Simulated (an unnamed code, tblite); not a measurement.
Spin states of cis-Mo(NH3)2(CO)4 (C4H6MoN2O4), formally d⁶, each relaxed with PBE-D4/def2-SVP in the unnamed code. Electronic energies in the gas phase.

In the def2 sets Mo takes a core potential, while STO-3G treats all electrons; there is no spin–orbit coupling. The xTB rows come from tblite. LC-ωPBE has ω = 0.4 bohr⁻¹. Correlated methods freeze 10 core orbitals; core or outer-core shells of Mo are correlated, in sets that lack core-valence functions. The name describes the singlet; other states may take another shape.

Singlet geometry (C2 within 0.1 Å):

Cartesian coordinates in Å:
```
Mo 0.200 0.336 -0.170
N -1.953 -0.594 -0.230
H -2.311 -0.458 -1.184
H -2.612 -0.109 0.393
H -2.046 -1.600 -0.033
C 2.019 1.063 -0.094
O 3.109 1.498 -0.049
N 0.743 -1.443 1.261
H 1.367 -1.068 1.986
H 1.274 -2.181 0.782
H -0.026 -1.909 1.761
C -0.310 1.809 -1.358
O -0.616 2.692 -2.070
C -0.263 1.549 1.394
O -0.486 2.318 2.246
C 0.769 -0.695 -1.827
O 1.142 -1.208 -2.810
```

Triplet geometry:

```xyz
17

Mo    0.007   -0.562   -0.321
N     0.339    0.396    1.908
H     0.850   -0.355    2.392
H    -0.527    0.543    2.446
H     0.913    1.247    2.011
C    -0.348   -0.789   -2.280
O    -0.520   -1.144   -3.387
N    -0.368    1.838   -0.630
H    -0.907    1.864   -1.507
H     0.489    2.382   -0.806
H    -0.925    2.360    0.065
C     0.389   -2.359    0.477
O     0.582   -3.491    0.733
C    -1.969   -0.760    0.106
O    -3.106   -0.857    0.366
C     1.982   -0.256   -0.685
O     3.118   -0.058   -0.887
```

Only these spin states were relaxed. A quintet, which d6 allows, wasn't run and may lie lower.

```csv
level,triplet − singlet (kJ/mol),lowest of these,remarks
GFN1-xTB,210.3,singlet,–
GFN2-xTB,223.2,singlet,–
HF/STO-3G,85.9,singlet,–
PBE-D4/def2-TZVP,207.2,singlet,–
r2SCAN-D4/def2-TZVP,207.1,singlet,–
r2SCANh-D4/def2-TZVP,208.2,singlet,–
PBE0-D4/def2-TZVP,212.1,singlet,–
LC-ωPBE/def2-TZVP,205.4,singlet,–
B2PLYP/def2-TZVP,229.0,singlet,test for broken spin undecided (singlet)
RPA@PBE/def2-TZVP,216.3,singlet,test for broken spin undecided (singlet)
```

```csv
state,donor atoms,mean metal–ligand distance (Å),range (Å),Mulliken spin on the metal (PBE0)
singlet,6,2.113,1.96–2.35,0
triplet,6,2.161,2.00–2.45,1.29
```

⟨S²⟩ at PBE0-D4/def2-TZVP: singlet 0.00 (pure 0.00), triplet 2.01 (pure 2.00).

Change of the triplet − singlet gap on mixing in exact exchange, in kJ/mol: PBE to PBE0 (25 % exact exchange) 4.9; r2SCAN to r2SCANh (10 % exact exchange) 1.0.

The xTB methods have no spin-polarisation term.

Run times (inputs of 17 atoms), on AMD EPYC 7R13: r2SCAN-D4/def2-TZVP single point in the unnamed code (2 runs), 6 to 11 s each on one NVIDIA H100 GPU, with 2 threads; LC-wPBE/def2-TZVP single point in the unnamed code (2 runs), 9.5 to 18 s each on one NVIDIA H100 GPU, with 2 threads; PBE-D4/def2-SVP relaxation in the unnamed code (2 runs), 40 to 49 s each on one NVIDIA H100 GPU, with 2 threads. Each time covers all that its run computed. The hosts and some GPUs were shared, so the times are rough. The unnamed code was a development build.
